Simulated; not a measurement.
`OC(Cl)O[SiH3]` → `CO[SiH](O)Cl`  (isomerisation)

Program: an electronic-structure code. Geometries: PBE0-D4/def2-TZVP. ΔE: electronic, gas phase. CCSD(T)/CBS is the MP2 limit (def2-TZVPP, def2-QZVPP) plus CCSD(T) − MP2 in def2-TZVPP, frozen cores. One conformer a species, not always the lowest.

`OC(Cl)O[SiH3]`:

Cartesian coordinates in Å:
```
O 1.629 0.561 -0.167
C 0.495 0.495 -0.930
Cl 0.888 0.114 -2.648
O -0.393 -0.461 -0.504
Si -1.039 -0.470 1.030
H 2.083 -0.290 -0.217
H 0.057 1.495 -0.938
H -0.064 -0.988 2.020
H -2.212 -1.367 0.949
H -1.442 0.911 1.405
```

`CO[SiH](O)Cl`:

Z-matrix (Å, degrees):
```
C
O 1 1.411
H 1 1.095 2 111.2
H 1 1.094 2 111.2 3 121.5
H 1 1.090 2 107.9 3 -119.1
Si 2 1.623 1 126.5 3 -65.0
Cl 6 2.059 2 108.1 1 -50.2
O 6 1.621 2 109.2 1 -171.5
H 6 1.472 2 113.4 1 69.1
H 8 0.959 6 118.6 2 55.2
```

| level | ΔE (kJ/mol) |
| --- | --- |
| MP2/def2-TZVPP | -326.0 |
| MP2/def2-QZVPP | -331.0 |

(1) What does CCSD(T)/CBS give? (Estimate.)

Largest T1 diagnostic among the species: 0.012.

Results:

(1) The program gave: -321.8 kJ/mol. The listed levels differ from it by -4.2, -9.2 kJ/mol.

From PBE to PBE0 (25 % exact exchange), in def2-TZVPP and without D4, ΔE moves by −11.8 kJ/mol.

CCSD(T)/CBS has its own doubt, a few kJ/mol and more with outer-core shells, so smaller differences from it don't rank the levels.

Wall times of runs on species here (10 atoms): PBE0-D4/def2-TZVPP single point (2 runs), 3 to 4.4 s each on 2 to 4 threads; PBE0-D4/def2-TZVP vibrational analysis, 2.3 min on 4 threads. They ran on AMD EPYC 7R13 or Arm Neoverse V1. The hosts were shared, and the program was a development build.
